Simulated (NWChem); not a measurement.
C$_{2}$H$_{2}$O$_{4}$ cation, doublet; SMILES of the neutral closed-shell parent OC(C(O)=O)=O

```xyz
8

O      1.1190     1.3406    -0.1907
C     -0.0465     0.8119    -0.1905
O     -1.1480     1.2645    -0.1903
C      0.0465    -0.8119    -0.1905
O     -1.1190    -1.3406    -0.1907
O      1.1480    -1.2645    -0.1903
H      1.0957     2.3200    -0.1907
H     -1.0957    -2.3200    -0.1907
```
Atoms are numbered in this order, from 1.

Level: PBE0/def2-SVP, spin-unrestricted (NWChem), optimised geometry, unscaled harmonic frequencies. In the optimisation the excess spin sits in a (C2, its own frame). This spin state was assumed; another may lie lower.

```csv
frequency (cm⁻¹),IR intensity (km/mol)
51,3.3
249,10.7
402,0.0
439,32.0
478,0.0
615,96.5
642,0.0
659,0.0
689,329.1
784,0.0
1185,372.0
1197,0.0
1304,0.0
1377,30.0
1829,762.6
1891,0.0
3690,838.8
3695,0.0
```

- zero-point energy = 30.3 kcal/mol
- thermal correction to the enthalpy at 298.15 K (with zero-point energy) = 34.4 kcal/mol
- heat capacity Cv = 18.9 cal/(mol K)
- entropy at 298.15 K and 1 atm (symmetry number 2, electronic part: spin degeneracy alone) = 76.5 cal/(mol K)

Rigid rotor and harmonic oscillator; modes under 100 cm⁻¹ make the entropy uncertain.
